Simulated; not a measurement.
Computed with an electronic-structure code on PBE0-D4/def2-TZVP structures; ΔE is electronic, products minus reactants. CCSD(T)/CBS adds triple-zeta CCSD(T) − MP2 to the extrapolated MP2 energy (def2 sets, frozen cores). Functionals use def2-TZVPP. B3LYP here is the variant with VWN-RPA as its local correlation; programs differ in this. Elements past krypton have def2 core potentials. For I, Sn outer-core shells are correlated without core-valence functions, which leaves a few kJ/mol of doubt a bond. One conformer a species, not always the lowest.

Consider the ligand exchange at the Sn–C bond: `ClB[CH2][SnH3]` + HI → `[SnH3][I]` + `CBCl`.

```csv
level,ΔE (eV)
B3LYP-D4,-1.13
ωB97X-V,-1.14
ωB97M-V,-1.11
B3LYP,-1.19
HF/def2-TZVPP,-1.38
MP2/def2-QZVPP,-1.09
HF/CBS(def2),-1.40
CCSD/CBS(def2),-1.15
```

Task: What does CCSD(T)/CBS give? (An estimate is asked.)

Result: The calculation gave: -1.11 eV. The listed levels differ from it by -0.02, -0.03, 0.00, -0.08, -0.27, 0.02, -0.29, -0.04 eV.

Largest T1 diagnostic among the species: 0.012.

The D4 term adds +0.07 eV with B3LYP and +0.04 eV with PBE0; it sums over pairs of atoms, weighted by their polarisabilities, and B3LYP, whose exchange is more repulsive, gets the larger term. In def2-TZVPP, CCSD(T) changes the Hartree–Fock value by +0.40 eV (the triples alone add +0.04 eV) and MP2 changes it by +0.37 eV. From PBE to PBE0 (25 % exact exchange), in def2-TZVPP and without D4, ΔE moves by −0.05 eV.

CCSD(T)/CBS has its own doubt, a few kJ/mol and more with outer-core shells, so smaller differences from it don't rank the levels.

Wall-clock times of runs on species here (2 to 10 atoms): PBE0-D4/def2-TZVPP single point (4 runs), 0.35 to 2.9 s each; B97M-V/def2-TZVPP single point (3 runs), 0.9 to 4.8 s each; PBE0-D4/def2-TZVP relaxation (4 runs), 2 to 63 s each; PBE0-D4/def2-TZVP vibrational analysis (3 runs), 3.6 to 52 s each. They ran on 2 to 4 threads of Arm Neoverse V1 (where recorded). Some hosts were shared, and the program was a development build.
